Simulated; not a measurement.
Input (BLYP/def2-TZVPD):

Input:
```yaml
crystal:
  periodic: [false, false, false]
  atoms:
    - {symbol: K, position_ang: [-0.00000000, -0.00000000, -1.27568737]}
    - {symbol: Cl, position_ang: [0.00000000, 0.00000000, 1.42576824]}
basis:
  gaussian:
    orbitals: def2-TZVPD
hamiltonian:
  xc: {name: BLYP}
output: {forces: true}
```

Output:

```
Functional definition: BLYP
integrals: 0.02 GiB planned
610 factors; their error is unknown
mean field: 0.17 GiB planned
mean field evaluation 1: about -28847.6077 eV, gradient 2.7e1 eV
mean field evaluation 2: about -28809.5421 eV, gradient 9.8e1 eV
mean field evaluation 4: about -28849.7650 eV, gradient 4.0e0 eV
mean field evaluation 8: about -28849.7897 eV, gradient 4.5e-2 eV
mean field -28849.78970082 eV, -1060.2102164153 hartree, gradient 5.0e-5 eV, S^2 0.000000; 0 other end points of the search recorded, 0 dependent functions left out
the calculation of the forces begins
reference -28849.78999350 eV, -1060.2102271711 hartree; 18, 18 occupied and 64, 64 virtual orbitals, 610 factors
Total energy: -28849.78999350 eV, -1060.2102271711 hartree
Atom 0 at    -0.000000    -0.000000    -1.275687 Å, force    -0.000000    -0.000000    -0.123118 eV/Å
Atom 1 at     0.000000     0.000000     1.425768 Å, force     0.000000    -0.000000     0.123118 eV/Å
Dipole moment:    -0.000000     0.000000    -2.096688 e Å
```
